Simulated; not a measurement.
Input (MP2/def2-TZVP):

Input:
```yaml
crystal:
  periodic: [false, false, false]
  atoms:
    - {symbol: Re, position_ang: [-0.00000000, -0.00000000, -0.40844463]}
    - {symbol: Cl, position_ang: [0.00000000, 0.00000000, 1.80196162]}
basis:
  gaussian:
    orbitals: def2-TZVP
magnetization: {spin_polarized: true, initial_magnetization: 4}
correlation: {method: mp2, electrons: outside_noble_gas}
relax: {f_tol: 0.003, max_steps: 100}
```

Output:

```
Functional definition: HF
these checks for a lower state are left out or cut short: cluster_reference
integrals: 0.03 GiB planned
648 factors; integrals over basis functions are off by at most 2.0e-4 eV
mean field: 0.18 GiB planned
mean field evaluation 1: about -14612.4224 eV, gradient 1.1e1 eV
mean field evaluation 2: about -14612.4242 eV, gradient 1.1e1 eV
mean field evaluation 4: about -14613.8604 eV, gradient 2.7e0 eV
mean field evaluation 8: about -14614.1316 eV, gradient 6.9e-1 eV
mean field evaluation 16: about -14614.2668 eV, gradient 1.8e-3 eV
mean field evaluation 32: about -14614.2343 eV, gradient 1.7e0 eV
mean field evaluation 64: about -14613.2776 eV, gradient 1.6e-4 eV
mean field -14614.26684308 eV, -537.0644005773 hartree, gradient 3.7e-6 eV, S^2 6.634264; 12 other end points of the search recorded, 0 dependent functions left out
9 core orbitals not correlated
reference -14614.26684308 eV, -537.0644005773 hartree; 9, 5 occupied and 59, 63 virtual orbitals, 648 factors
densities: 0.16 GiB planned
second order -8.07089476 eV of doubles, -0.00000000 eV of singles
the calculation of the forces begins
relax step   1: F+E_penalty+E_count = -14622.33773784 eV  Δ(F+E_penalty+E_count) = +0.000e0 eV  max|allowed force component| = 2.357e-1 eV/Å  Δτ_max = 0.0000 Å  (385 SCF iters, accepted)
these checks for a lower state are left out or cut short: starts, cluster_reference, orbital_swaps, neighbouring_geometries, increment
integrals: 0.03 GiB planned
648 factors; integrals over basis functions are off by at most 2.0e-4 eV
mean field: 0.18 GiB planned
mean field evaluation 96: about -14614.2919 eV, gradient 2.1e-4 eV
mean field -14614.29194468 eV, -537.0653230440 hartree, gradient 8.8e-7 eV, S^2 6.647484; 0 other end points of the search recorded, 0 dependent functions left out
9 core orbitals not correlated
reference -14614.29194468 eV, -537.0653230440 hartree; 9, 5 occupied and 59, 63 virtual orbitals, 648 factors
densities: 0.16 GiB planned
second order -8.04758748 eV of doubles, -0.00000000 eV of singles
the calculation of the forces begins
relax step   2: F+E_penalty+E_count = -14622.33953216 eV  Δ(F+E_penalty+E_count) = -1.794e-3 eV  max|allowed force component| = 2.791e-2 eV/Å  Δτ_max = 0.0069 Å  (48 SCF iters, accepted)
these checks for a lower state are left out or cut short: starts, cluster_reference, orbital_swaps, neighbouring_geometries, increment
integrals: 0.03 GiB planned
648 factors; integrals over basis functions are off by at most 2.0e-4 eV
mean field: 0.18 GiB planned
mean field -14614.29507875 eV, -537.0654382191 hartree, gradient 2.8e-6 eV, S^2 6.649247; 0 other end points of the search recorded, 0 dependent functions left out
9 core orbitals not correlated
reference -14614.29507875 eV, -537.0654382191 hartree; 9, 5 occupied and 59, 63 virtual orbitals, 648 factors
densities: 0.16 GiB planned
second order -8.04448000 eV of doubles, -0.00000000 eV of singles
the calculation of the forces begins
relax step   3: F+E_penalty+E_count = -14622.33955876 eV  Δ(F+E_penalty+E_count) = -2.659e-5 eV  max|allowed force component| = 4.291e-4 eV/Å  Δτ_max = 0.0009 Å  (50 SCF iters, accepted)
these checks for a lower state are left out or cut short: cluster_reference
integrals: 0.03 GiB planned
648 factors; integrals over basis functions are off by at most 2.0e-4 eV
mean field: 0.18 GiB planned
mean field evaluation 128: about -14614.2951 eV, gradient 5.0e-2 eV
mean field evaluation 160: about -14613.6917 eV, gradient 2.1e0 eV
mean field evaluation 192: about -14612.4135 eV, gradient 1.1e1 eV
mean field -14614.29507875 eV, -537.0654382191 hartree, gradient 2.8e-6 eV, S^2 6.649247; 13 other end points of the search recorded, 0 dependent functions left out
9 core orbitals not correlated
reference -14614.29507875 eV, -537.0654382191 hartree; 9, 5 occupied and 59, 63 virtual orbitals, 648 factors
densities: 0.16 GiB planned
second order -8.04448000 eV of doubles, -0.00000000 eV of singles
the calculation of the forces begins
Total energy: -14622.33955876 eV, -537.3610674065 hartree
Atom 0 at    -0.000000     0.000000    -0.416240 Å, force     0.000000    -0.000000    -0.000429 eV/Å
Atom 1 at     0.000000    -0.000000     1.809757 Å, force    -0.000000     0.000000     0.000429 eV/Å
Dipole moment:    -0.000000    -0.000000    -0.622257 e Å
Checks for a lower state left out: cluster_reference
```

The spin state was set by rule; other spins were not relaxed.

The determinant is spin-contaminated: <S^2> is 6.65 against 6.00 for a pure state.
